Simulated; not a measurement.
The aim was a calculation of H₂B₃O₃ (SMILES [B]1OBOBO1), doublet, at a GFN2-xTB geometry with MP2/STO-3G.

Input for the program:
Input:
```yaml
crystal:
  atoms:
    - {symbol: B, position_ang: [0.84764447, 1.05869636, -0.44322339]}
    - {symbol: O, position_ang: [1.37682875, -0.15179262, -0.10627797]}
    - {symbol: B, position_ang: [0.57274001, -1.16265845, 0.31632496]}
    - {symbol: O, position_ang: [-0.76697225, -0.95793786, 0.40104083]}
    - {symbol: B, position_ang: [-1.31023903, 0.24153226, 0.06930465]}
    - {symbol: O, position_ang: [-0.49956289, 1.24748569, -0.35243410]}
    - {symbol: H, position_ang: [1.03254502, -2.19928698, 0.60412444]}
    - {symbol: H, position_ang: [-2.46562116, 0.40939446, 0.14521434]}
basis:
  gaussian:
    orbitals: STO-3G
magnetization: {spin_polarized: true, initial_magnetization: 1}
correlation: {method: mp2}
```

It wrote (shortened):

```
Error: YAML parse error: error: line 2 column 3: crystal: missing field `lattice` (a structure is typed as `lattice` and `atoms`, a molecule's as `atoms` in Å alone, or read from a run's directory, `checkpoint`)
 --> <input>:2:3
  |
1 | crystal:
2 |   atoms:
  |   ^ crystal: missing field `lattice` (a structure is typed as `lattice` and `atoms`, a molecule's as `atoms` in Å alone, or read from a run's directory, `checkpoint`)
3 |     - {symbol: B, position_ang: [0.84764447, 1.05869636, -0.4432233…
4 |     - {symbol: O, position_ang: [1.37682875, -0.15179262, -0.106277…
  |
```

Problem. What went wrong, and how is it mended?

Solution. periodic was left out. The program stops before any SCF cycle: `Error: YAML parse error: error: line 2 column 3: crystal: missing field 'lattice' (a structure is typed as 'lattice' and 'atoms', a molecule's as 'atoms' in Å alone, or read from a run's directory, 'checkpoint')`. Mend: periodic: [false, false, false].
```diff
 crystal:
+  periodic: [false, false, false]
   atoms:
```
The mended run converges to -296.32923 Eh.
